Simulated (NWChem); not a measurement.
# GaAsH6O; SMILES of its parts [AsH3].[OH][GaH2]

```xyz
9

Ga    -0.3218     1.2772    -0.0937
H     -0.8737     1.4978     1.3634
H     -1.1505     1.3333    -1.4214
O      1.4617     1.4936    -0.3564
H      1.9456     1.6956     0.4501
As     0.1317    -1.4347    -0.0742
H      1.1743    -1.8979     0.9208
H      0.8792    -1.8745    -1.3124
H     -0.7592    -2.6588     0.0366
```
Atoms are numbered in this order, from 1.

Level: PBE0/def2-SVP (NWChem), optimised geometry, unscaled harmonic frequencies. 

**Question.** List the harmonic frequencies with IR intensities, and the thermochemistry.

**Answer.** 
```
frequency (cm⁻¹)  IR intensity (km/mol)
----------------  ---------------------
51                                  5.6
106                                 1.7
114                                10.4
201                                 5.0
288                                 4.6
327                                71.9
444                                21.2
496                                47.6
633                               310.7
668                               108.3
735                                83.9
812                                97.0
914                                57.4
1016                               10.2
1017                                9.3
1955                              186.7
1988                              141.3
2256                              101.2
2286                               47.3
2302                               39.5
3918                               50.6
```

```json
{
 "zero_point_energy": "32.2 kcal/mol",
 "thermal correction to the enthalpy at 298.15 K (with zero-point energy)": "37.5 kcal/mol",
 "heat capacity Cv": "24.1 cal/(mol K)",
 "entropy at 298.15 K and 1 atm (symmetry number 1)": "87.7 cal/(mol K)",
 "dipole_moment": "3.22 D"
}
```

Rigid rotor and harmonic oscillator; modes under 100 cm⁻¹ make the entropy uncertain.
